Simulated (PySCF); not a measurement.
Compound: C2H9BN (charge +1).
Atom-mapped SMILES: `[CH3:1][B:2]([CH3:3])[NH3+:4]` (hydrogens: H5, H6, H7 on C1; H8, H9, H10 on C3; H11, H12, H13 on N4)

Geometry (PBE0-D3(BJ)/def2-SVP, Å), atoms numbered from 1 in this order:
```
atom  x, y, z in Å
C1    -0.656    1.422    0.008
B2     0.074    0.065   -0.007
C3     1.582   -0.226    0.107
N4    -0.866   -1.199   -0.098
H5    -0.909    1.632    1.069
H6    -0.013    2.252   -0.317
H7    -1.608    1.455   -0.545
H8     1.885    0.053    1.137
H9     2.161    0.453   -0.539
H10    1.908   -1.261   -0.065
H11   -1.815   -1.035    0.260
H12   -0.973   -1.452   -1.091
H13   -0.477   -2.029    0.367
```

Linear response at PBE0/def2-SVPD (PySCF, frozen core in the response, non-relativistic).

Static isotropic polarisability: 44.24 au (6.56 Å³), principal values 37.4, 46.1, 49.2 au.

Q: What is the polarisability at 1064 nm and at the sodium D line?

A: 44.53 au at 1064 nm (+0.7 %), 45.20 au at 589.3 nm (+2.2 %). The rise at 589.3 nm is 3.33 times that at 1064 nm; a pure ω² law gives 3.26. The lowest singlet lies at 189 nm, shorter than both wavelengths.

Q: What is the isotropic C6 coefficient between two such ions, C6 = (3/π)∫α(iω)² dω?

A: 890.5 au (Eh·bohr⁶) by a ten-point quadrature over imaginary frequencies, which is 532 eV·Å⁶ or 51.3 J·nm⁶/mol.

Q: Which effective excitation energy ω̄ makes London's formula C6 = (3/4)α²ω̄ exact here?

A: ω̄ = 4·C6/(3α²) = 0.607 Eh = 16.5 eV. A one-pole form α(ω) = α/(1 − ω²/ω̄²) fitted to the 1064 nm value gives 14.5 eV. London's choice of the ionisation energy (16.81 eV, ΔSCF at the same level) gives C6 = 907 au, 2 % too high.

Q: How anisotropic is the static polarisability, by Δα² = ½[(α1 − α2)² + (α2 − α3)² + (α3 − α1)²]?

A: Δα = 10.6 au, or 0.24 of the isotropic value.

Q: What three-body coefficient follows from the one-pole estimate C9 = (3/4)·α·C6?

A: 29500 au. This is an estimate from the two numbers above, not a computed integral.

Q: What molar refraction at the D line follows from R = (4π/3)·N_A·α′, with α′ the polarisability volume?

A: α′ = 6.70 Å³ gives R = 16.90 cm³/mol, for isolated, non-vibrating species.

The run took about 40 s of CPU time (with the writing of density and orbital grids) (one thread, shared machine). This is the whole response run at PBE0/def2-SVPD, SCF included.
